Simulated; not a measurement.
Reactions of CH4ClFSeSi (`C[Si](F)(Cl)[SeH]`).

Computed with an electronic-structure code on PBE0-D4/def2-TZVP structures; ΔE is electronic, products minus reactants. CCSD(T)/CBS adds triple-zeta CCSD(T) − MP2 to the extrapolated MP2 energy (def2 sets, frozen cores). This one scheme is used for every species. Functionals use def2-TZVPP. For Se outer-core shells are correlated without core-valence functions, which leaves a few kJ/mol of doubt a bond. Scalar relativity is left out up to krypton. One conformer a species, not always the lowest.

```csv
reaction,ωB97M-V (kJ/mol),B2PLYP (kJ/mol),HF/CBS(def2) (kJ/mol),CCSD(T)/CBS(def2) (kJ/mol)
`C[Si](F)(Cl)[SeH]` + `OC(F)[SiH3]` → `OC(F)([SiH3])[SeH]` + `C[SiH](F)Cl`,108,108,119,109
`C[Si](F)(Cl)[SeH]` + `C1[SiH2]S1` → `[SeH][SiH]1CS1` + `C[SiH](F)Cl`,-1,-5,-8,-4
`C[Si](F)(Cl)[SeH]` + `BCN=C` → `BC/N=C/[SeH]` + `C[SiH](F)Cl`,93,84,90,93
`C[Si](F)(Cl)[SeH]` + `CO[SiH2]F` → `CO[SiH](F)[SeH]` + `C[SiH](F)Cl`,0,0,-3,0
`C[Si](F)(Cl)[SeH]` + `FBF` → `FB(F)[SeH]` + `C[SiH](F)Cl`,15,11,11,17
```

Largest T1 diagnostic: 0.013, for `FBF`.

Wall times of runs on species here: PBE0-D4/def2-TZVP vibrational analysis (10 runs), 14 s to 5.4 min each. They ran on 2 to 4 threads of various AMD EPYC, Arm Neoverse and Intel Xeon processors (where recorded). Some shared hosts; development build.
